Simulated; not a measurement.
## Reading a saddle point

A first-order saddle point of C$_{2}$H$_{7}$AlO$_{2}$, singlet, PBE0-D4/def2-TZVP, with one imaginary mode of 678i cm⁻¹:

Al1  (-0.206, -0.681, 0.387)
C2  (-0.200, 1.305, -0.331)
C3  (0.964, 0.757, -0.872)
H4  (1.226, -0.892, -0.446)
O5  (0.176, -0.780, 2.049)
O6  (-1.547, -1.424, -0.372)
H7  (-1.088, 1.380, -0.946)
H8  (-0.126, 1.938, 0.546)
H9  (1.933, 0.974, -0.437)
H10  (0.994, 0.436, -1.907)
H11  (-0.490, -0.637, 2.719)
H12  (-1.637, -2.375, -0.390)
(Å)

Computed with an electronic-structure code (basis: def2-TZVPP and def2-QZVPP); correlated methods freeze the cores. Extrapolation: Hartree–Fock as exp(−7.88 √X), correlation as X^−2.97.

Question: Which contacts change along the imaginary mode, and what lies on either side? (Judge from chemistry; the calculation decides.)

Answer: The calculation gives: The step is C₂H₇AlO₂ ([CH3][CH2][Al]([OH])[OH]) → AlH₃O₂ ([OH][AlH][OH]) + C₂H₄ (C=C), with the molecules in contact on both sides. Shortening one way: Al1–H4; lengthening the same way: Al1–C2, C3–H4.
| pair | one side (Å) | saddle (Å) | other side (Å) |
| --- | --- | --- | --- |
| Al1–H4 | 3.17 | 1.67 | 1.58 |
| Al1–C2 | 1.94 | 2.11 | 2.63 |
| C3–H4 | 1.09 | 1.72 | 2.92 |

Question: Which side is lower, and how far does the saddle lie above each? (Judge from chemistry; the value comes from the calculation.)

Answer: By the calculation: The side with Al1–C2, C3–H4 short is lower by 104.2 kJ/mol; the saddle lies 193.6 kJ/mol above it and 89.5 kJ/mol above the other (CCSD(T) at an estimated basis limit (MP2 extrapolated from triple and quadruple zeta, plus CCSD(T) − MP2 in triple zeta); electronic energies).

No T1 diagnostic of these runs exceeds 0.015.

Such eliminations are a main way in which metal alkyl precursors decompose in metal-organic vapour deposition.

Labels in which every atom is bracketed show which atoms are joined, not bond orders.

For scale, one of the runs: CCSD(T)/def2-TZVPP, 264 basis functions, launched by `dft run in.yaml --threads 8 --pin off --events-out ev --progress --plain --max-ram 19148MiB`. The run took 100 s on 8 CPU threads of an Arm Neoverse V1 (shared host), with 6.6 GiB of host memory at its peak.
